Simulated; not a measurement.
```xyz
9

S    -1.6064    0.6913   -0.6874
Sn    1.1021    1.0446   -0.9510
B    -0.5529   -0.0908    0.6556
C     0.5647   -0.9532    0.1943
H    -1.5024   -0.2736   -1.6190
H     0.9305    2.0933    0.4647
H    -0.7210    0.3887    1.7317
H     0.4846   -1.5780   -0.6934
H     1.3007   -1.3222    0.9045
```

The species carries charge 0 and has multiplicity 1. Sn: def2 effective core potential. The bonds changed during the relaxation, so this is another structure than the one it started from.

Q: List the PBE/def2-TZVPP orbital energies in eV. (Estimate.)

A: Computed: Occupied: -2396.65, -268.66, -209.59, -177.03, -155.72, -155.59, -155.58, -132.81, -88.86, -88.71, -88.59, -25.24, -25.21, -25.10, -25.03, -24.97, -19.19, -16.75, -12.45, -11.32, -10.43, -10.25, -8.54, -7.92, -7.41, -6.47, -5.76. Lowest empty: -2.31, -1.30, -0.84, -0.41, 0.37, 0.83, 1.18, 1.45.
